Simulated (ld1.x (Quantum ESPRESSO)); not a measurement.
# Building the TM potential for tungsten (W) (PBE, scalar-relativistic).

ld1.x (Quantum ESPRESSO) 7.5 input, shortened:

```
&input
   title='W', zed=74., rel=1, dft='PBE', iswitch=3,
   config='[Xe] 4f14 5d4.5 6s1.5 6p0'
 /
 &inputp
   pseudotype=2, tm=.true., lloc=1,
   nlcc=.false.
 /
4
5S  1  0   2.00   0.00  1.65  1.65  0.0
5D  3  2   4.50   0.00  1.85  1.85  0.0
4F  4  3  14.00   0.00  0.95  0.95  0.0
5P  2  1   6.00   0.00  1.80  1.80  0.0
 &test
   configts(1)='4f14 5s2 5p6 5d4.5 6s1.5 6p0'
 /
```

Occupied shells without a wave of their own: 6s. They enter only through the test configuration that unscreens the potential.

All-electron outer shells of the reference configuration (PBE, scalar-relativistic, ld1.x):

```json
{"shell": "4p", "level (eV)": "-422.65", "outermost node (bohr)": "0.24", "outermost maximum (bohr)": "0.44"}
{"shell": "4d", "level (eV)": "-237.39", "outermost node (bohr)": "0.22", "outermost maximum (bohr)": "0.45"}
{"shell": "5s", "level (eV)": "-78.06", "outermost node (bohr)": "0.53", "outermost maximum (bohr)": "0.96"}
{"shell": "5p", "level (eV)": "-42.26", "outermost node (bohr)": "0.57", "outermost maximum (bohr)": "1.09"}
{"shell": "4f", "level (eV)": "-32.17", "outermost node (bohr)": "–", "outermost maximum (bohr)": "0.43"}
{"shell": "6s", "level (eV)": "-5.41", "outermost node (bohr)": "1.28", "outermost maximum (bohr)": "2.67"}
{"shell": "5d", "level (eV)": "-3.86", "outermost node (bohr)": "0.63", "outermost maximum (bohr)": "1.50"}
{"shell": "6p", "level (eV)": "-1.24", "outermost node (bohr)": "1.54", "outermost maximum (bohr)": "3.84"}
```

Task: Does the generator finish with these settings?

Result: No. ld1.x (Quantum ESPRESSO) 7.5 stopped with "run_pseudo: Errors in PS-KS equation": the pseudo-atom solver did not find the valence states with the expected number of nodes, which is the usual sign of a ghost state. Before that it printed "Warning: n=4, l=3 expected 0 nodes, found 1".

Cost: the calculation behind this lasted 0.42 s of wall time on one thread (processor not recorded).
